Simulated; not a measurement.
Reactions of CH₆S₂Si, SMILES `SC[SiH2]S`.

Isolated molecules relaxed with PBE0-D4/def2-TZVP; ΔE leaves out vibrations. CCSD(T)/CBS adds triple-zeta CCSD(T) − MP2 to the extrapolated MP2 energy (def2 sets, frozen cores). This one scheme is used for every species. One conformer a species, not always the lowest. Close contacts that the SMILES don't draw, and that count in the energies: S···Al 2.56 Å in `[F][AlH][CH2][SiH2]S`.

(1) Order these by ΔE at CCSD(T)/CBS, lowest first. (An estimate is asked.)
A. `SC[SiH2]S` + HCl → `S[SiH2]CCl` + H₂S
B. `SC[SiH2]S` + H₂O → `O[SiH2]CS` + H₂S
C. `SC[SiH2]S` + `[F][AlH2]` → `[F][AlH][CH2][SiH2]S` + H₂S
D. `SC[SiH2]S` + `OCS` → `OCS[SiH2]S` + CH₃SH
E. `SC[SiH2]S` + H₂ → `[SiH3]S` + CH₃SH
F. `SC[SiH2]S` + `NCSS` → `SC[SiH2]SS` + `NCS`
G. `SC[SiH2]S` + `O[SiH](F)F` → `O[SiH](F)[SiH2]S` + `FCS`
H. `SC[SiH2]S` + H₂O → `O[SiH2]S` + CH₃SH

Largest T1 diagnostic: 0.013, for `O[SiH](F)[SiH2]S`.

Answers

(1) C (-25.5 kcal/mol), H (-22.3 kcal/mol), D (-17.3 kcal/mol), B (-7.4 kcal/mol), E (-3.3 kcal/mol), A (+4.7 kcal/mol), F (+9.7 kcal/mol), G (+62.6 kcal/mol).

Wall-clock times of runs on species here (2 to 11 atoms): PBE0-D4/def2-TZVP relaxation (20 runs), 0.15 to 75 s each; PBE0-D4/def2-TZVP vibrational analysis (16 runs), 0.15 s to 3 min each. They ran on 2 to 4 threads of various AMD EPYC, Arm Neoverse and Intel Xeon processors (where recorded). Some hosts were shared, and the program was a development build.
